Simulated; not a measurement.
`FBOCF` + `[NH2][AlH2]` → `FC[NH][AlH2]` + `OBF`  (substitution at a C–O bond)

Isolated molecules relaxed with PBE0-D4/def2-TZVP; ΔE leaves out vibrations. CBS: MP2 limit from def2 TZ/QZ plus the TZ coupled-cluster correction, frozen cores. This one scheme is used for every species. Functionals use def2-TZVPP. B3LYP here is the variant with VWN-RPA as its local correlation; programs differ in this. One conformer a species, not always the lowest.

`FBOCF`:

```xyz
8

F     0.552    2.064    1.384
B     0.472    1.161    0.428
O    -0.166    0.005    0.720
C    -0.345   -0.967   -0.252
F    -1.559   -0.787   -0.849
H     0.969    1.369   -0.640
H     0.423   -0.904   -1.030
H    -0.347   -1.942    0.238
```

`[NH2][AlH2]`:

Cartesian coordinates in Å:
```
N 0.223 -0.724 -0.553
Al -0.197 0.639 0.488
H 1.026 -0.760 -1.160
H -0.307 -1.578 -0.625
H 0.756 1.904 0.472
H -1.501 0.518 1.378
```

`FC[NH][AlH2]`:

```xyz
9

F    -0.963    1.837   -0.614
C    -0.228    0.705   -0.984
N     0.535    0.202    0.088
Al    0.071   -1.127    1.181
H     0.393    1.023   -1.828
H    -0.956   -0.040   -1.317
H     1.357    0.760    0.270
H     1.035   -1.439    2.394
H    -1.244   -1.921    0.810
```

`OBF`:

Cartesian coordinates in Å:
```
O 0.908 -0.111 -0.415
B -0.189 -0.062 0.362
F -1.340 0.392 -0.130
H 0.756 0.205 -1.312
H -0.135 -0.425 1.495
```

(1) Is it downhill or uphill in electronic energy at CCSD(T)/CBS, and by how much? (Estimate.)

(2) What do these levels give: B3LYP-D4, r2SCAN, PBE0, B3LYP, MP2/def2-TZVPP, CCSD(T)/def2-TZVPP? (Estimate.)

Largest T1 diagnostic among the species: 0.013.

Results:

(1) The calculation gave: Downhill: ΔE = -21.7 kJ/mol.

(2) The program gave: B3LYP-D4 -21.4, r2SCAN -19.6, PBE0 -22.0, B3LYP -19.7, MP2/def2-TZVPP -23.7, CCSD(T)/def2-TZVPP -20.7 kJ/mol.

In def2-TZVPP, CCSD(T) changes the Hartree–Fock value by −8.3 kJ/mol (the triples alone add −0.9 kJ/mol) and MP2 changes it by −11.3 kJ/mol. Leaving LDA and LC-ωPBE aside and taking each functional with its dispersion term where it has one, the values, not all of them listed here, spread over 7.3 kJ/mol, from revPBE-D4 to B97M-V.

Wall times of runs on species here (5 to 9 atoms): revPBE-D4/def2-TZVPP single point (4 runs), 1.4 to 3.4 s each; PBE-D4/def2-TZVPP single point (4 runs), 1.7 to 4.2 s each; LC-wPBE/def2-TZVPP single point (3 runs), 2 to 4.2 s each; B97M-V/def2-TZVPP single point (4 runs), 4.5 to 17 s each; PBE0-D4/def2-TZVP relaxation (4 runs), 10 to 43 s each; PBE0-D4/def2-TZVP vibrational analysis (4 runs), 33 s to 2.9 min each. They ran on 2 threads of Arm Neoverse N1 or Arm Neoverse V2 (where recorded). Some hosts were shared, so the times are rough. The program was a development build.
